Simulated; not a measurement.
Computed with an electronic-structure code on PBE0-D4/def2-TZVP structures; ΔE is electronic, products minus reactants. CCSD(T)/CBS adds triple-zeta CCSD(T) − MP2 to the extrapolated MP2 energy (def2 sets, frozen cores). DFT in def2-TZVPP. Each species was taken in one conformer, which may not be the lowest.

Consider the redistribution: `NC[SiH](N)O` + `N[SiH]([SiH3])Cl` → `N[Si@H](Cl)[Si@@H](N)O` + `NC[SiH3]`.

```json
{"level": "PBE-D4", "ΔE (kJ/mol)": "11.8"}
{"level": "PBE0-D4", "ΔE (kJ/mol)": "14.7"}
```

(1) What does CCSD(T)/CBS give? (Best estimate.)

Largest T1 diagnostic among the species: 0.011.

## Answers

(1) Computed: +16.5 kJ/mol. The listed levels differ from it by -4.7, -1.8 kJ/mol.

CCSD(T)/CBS has its own doubt, a few kJ/mol and more with outer-core shells, so smaller differences from it don't rank the levels.

Wall times of runs on species here: PBE0-D4/def2-TZVP vibrational analysis (2 runs), 81 s to 3.4 min each. They ran on 2 threads of Arm Neoverse V2 (where recorded). Some shared hosts; development build.
